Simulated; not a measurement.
Reactions of C3H9AlO (`CO[CH2][AlH][CH3]`).

Calculated with an electronic-structure code (gas phase, PBE0-D4/def2-TZVP geometries, no zero-point term in ΔE). CCSD(T)/CBS adds triple-zeta CCSD(T) − MP2 to the extrapolated MP2 energy (def2 sets, frozen cores). This one scheme is used for every species, atoms too. Open shells (•) are unrestricted, without spin–orbit coupling. Spin–orbit coupling would lower the free atoms: a little for Al, C, O. Elements past krypton have def2 core potentials. For Ga, Ge, I, Te outer-core shells are correlated without core-valence functions, so the limit isn't a true one: a few kJ/mol of doubt a bond, and 10 to 20 or more in all where bonds break to atoms. Scalar relativity is left out up to krypton. One conformer a species, not always the lowest. Close contacts that the SMILES don't draw, and that count in the energies: Ga···O 2.22 Å in `CO[CH2][AlH][GaH2]`.

```json
{"reaction": "`CO[CH2][AlH][CH3]` + `N=C=O` → `[CH3][AlH][N]=C=O` + `COC`", "CCSD(T)/CBS(def2) (kJ/mol)": "-179"}
{"reaction": "`CO[CH2][AlH][CH3]` + `[CH3][GeH]([OH])[F]` → `[CH3][Ge]([CH3])([OH])[F]` + `CO[CH2][AlH2]`", "CCSD(T)/CBS(def2) (kJ/mol)": "-6"}
{"reaction": "`CO[CH2][AlH][CH3]` → `[CH2][AlH][CH3]`• + `C[O]`•", "CCSD(T)/CBS(def2) (kJ/mol)": "332"}
{"reaction": "`CO[CH2][AlH][CH3]` + H₂Te → `[CH3][AlH][TeH]` + `COC`", "CCSD(T)/CBS(def2) (kJ/mol)": "-155"}
{"reaction": "`CO[CH2][AlH][CH3]` → Al• + 3 C• + 9 H• + O•", "CCSD(T)/CBS(def2) (kJ/mol)": "?"}
{"reaction": "`CO[CH2][AlH][CH3]` + `[SiH3]S` → `[CH3][AlH][S][SiH3]` + `COC`", "CCSD(T)/CBS(def2) (kJ/mol)": "?"}
{"reaction": "`CO[CH2][AlH][CH3]` + `[GaH3]` → `CO[CH2][AlH][GaH2]` + CH₄", "CCSD(T)/CBS(def2) (kJ/mol)": "-62"}
{"reaction": "`CO[CH2][AlH][CH3]` + H–F → `CO[CH2][AlH][F]` + CH₄", "CCSD(T)/CBS(def2) (kJ/mol)": "-196"}
{"reaction": "`CO[CH2][AlH][CH3]` → `C[CH2][Al]([CH3])[OH]`", "CCSD(T)/CBS(def2) (kJ/mol)": "?"}
{"reaction": "`CO[CH2][AlH][CH3]` + HI → `COCI` + `[CH3][AlH2]`", "CCSD(T)/CBS(def2) (kJ/mol)": "4"}
```

Q: Fill in the missing values. (An estimate is asked.)

A: The calculation gave: `CO[CH2][AlH][CH3]` → Al• + 3 C• + 9 H• + O•: +5014.6 kJ/mol; `CO[CH2][AlH][CH3]` + `[SiH3]S` → `[CH3][AlH][S][SiH3]` + `COC`: -156.2 kJ/mol; `CO[CH2][AlH][CH3]` → `C[CH2][Al]([CH3])[OH]`: -292.5 kJ/mol.

Largest T1 diagnostic: 0.019, for `C[O]`•.

Wall-clock times of runs on species here (2 to 14 atoms): PBE0-D4/def2-TZVP relaxation (22 runs), 0.76 to 46 s each on 2 to 4 threads, plus one NVIDIA H100 GPU for 2 of the runs; PBE0-D4/def2-TZVP vibrational analysis (20 runs), 1.2 s to 3.9 min each on 2 to 4 threads, plus one NVIDIA H100 GPU for 2 of the runs. They ran on various AMD EPYC, Arm Neoverse and Intel Xeon processors (where recorded). Some hosts and some GPUs were shared with other jobs. The program was a development build.
